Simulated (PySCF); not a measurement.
Gas-phase XPS of AlMe2(guanMe), computed

AlMe2(guanMe), C7H18AlN3.
Cartesian coordinates in Å at the PBE0-D3(BJ)/def2-SVP level; atoms count from 1:
```xyz
29
C7H18AlN3 angstrom
Al     1.5262    0.0032    1.0742
C      1.3497    0.1688    3.0284
H      0.3005    0.2958    3.3439
H      1.9186    1.0276    3.4253
H      1.7383   -0.7251    3.5468
C      3.3062   -0.1635    0.2483
H      3.2478   -0.2989   -0.8447
H      3.8666   -1.0235    0.6554
H      3.9307    0.7279    0.4321
N      0.2137    1.1071    0.1366
C     -0.4535    2.3625    0.3471
C     -0.4075   -0.0003   -0.2832
N     -1.5281   -0.0028   -1.0680
C     -1.7570    1.0161   -2.0608
C     -2.5331   -1.0273   -0.9413
N      0.2020   -1.1054    0.1605
C      0.1778   -2.3630   -0.5348
H     -1.5464    2.2449    0.4474
H     -0.2699    3.0920   -0.4624
H     -0.0862    2.8215    1.2783
H     -0.8525    1.6226   -2.1862
H     -1.9875    0.5462   -3.0328
H     -2.5978    1.6842   -1.8009
H     -2.3471   -1.6201   -0.0381
H     -2.5633   -1.7080   -1.8111
H     -3.5294   -0.5624   -0.8416
H      1.1759   -2.8261   -0.4901
H     -0.5312   -3.0883   -0.0962
H     -0.0828   -2.2478   -1.6015
```

Computed, not measured: delta-SCF UKS SCAN, pcX-2 on the ionised atom, pcseg-1 elsewhere, spin-free X2C (PySCF). Vertical ΔSCF values, vacuum level as zero.

**Question.** Give the core binding energies atom by atom.

**Answer.** 
| atom(s) | bonded to | level | binding energy (eV) | above the level's lowest (eV) | count |
| --- | --- | --- | --- | --- | --- |
| Al1 | 2 N and 2 C | Al 1s | 1564.81 | 0.00 | 1 |
| C2/C6 | 3 H and Al | C 1s | 288.61 | 0.00 | 2 |
| N10/N16 | 2 C and Al | N 1s | 403.61 | 0.00 | 2 |
| C11/C17 | N and 3 H | C 1s | 291.30 | +2.69 | 2 |
| C12 | 3 N | C 1s | 292.79 | +4.18 | 1 |
| N13 | 3 C | N 1s | 405.47 | +1.86 | 1 |
| C14/C15 | N and 3 H | C 1s | 291.94 | +3.33 | 2 |

Lowest listed C 1s: C2/C6, bonded to 3 H and Al. Highest, 4.18 eV above it: C12, bonded to 3 N.

The listed N 1s values span 1.86 eV, from N10/N16 (bonded to 2 C and Al) to N13 (bonded to 3 C).

**Question.** Give the binding energy of C 1s of C11/C17 in hartree and in kJ/mol.

**Answer.** 291.30 eV = 10.7051 Eh = 28106 kJ/mol.

Atoms equivalent by their bonding share one computed value, that of the first of them. The structure is a single PBE0-D3(BJ)/def2-SVP conformer in the gas phase; no vibrational or solvent corrections.

The PySCF run behind this (29 atoms in its input) took 1.7 min (wall time) on 2 threads of Intel Xeon 6975P-C, with a peak memory of 1.6 GiB. The host was shared with other jobs.
